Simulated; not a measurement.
All-electron atom: the uranium ion U79+ in [Ne] 3s2 7f1 (not the ground configuration).

All-electron calculation, non-relativistic Kohn-Sham, PBE, spin-unpolarised, spherical densities, point nucleus; relativity is left out, which matters for an element this heavy. Program: a radial shooting solver on a logarithmic mesh with Libxc functionals.

Energy parts (hartree):
| part | energy |
|---|---|
| total | -16982.9245 |
| kinetic | 16982.4072 |
| electron-nucleus | -34914.3755 |
| Hartree | 1114.3268 |
| exchange-correlation | -165.2830 |

Orbitals (lengths in bohr, moments of r in powers of bohr; r(90%) holds 90 % of the orbital's charge):
orbital  occ.  eigenvalue (hartree)      <r>       <r^4>  <1/r>  r(90%)
1s          2             -3972.395  0.01643   3.267e-07  91.48  0.0292
2s          2             -904.9736  0.06780  0.00004765  22.01   0.103
2p          6             -888.1332  0.05712  0.00002926  21.99  0.0917
3s          2             -384.1227   0.1571    0.001131  9.457   0.227
7f          1             -65.38220   0.8375      0.8305  1.647    1.15

The highest occupied level is 7f at -1779.1 eV. The density falls to 0.001 e/bohr^3 at r = 1.50 bohr. Summed over all electrons, <r^2> = 0.8831 bohr^2, which gives a Langevin (diamagnetic) susceptibility term of -0.699 x 10^-6 cm^3/mol.

The calculation behind this needed 0.03 s of wall time on one thread (processor not recorded).
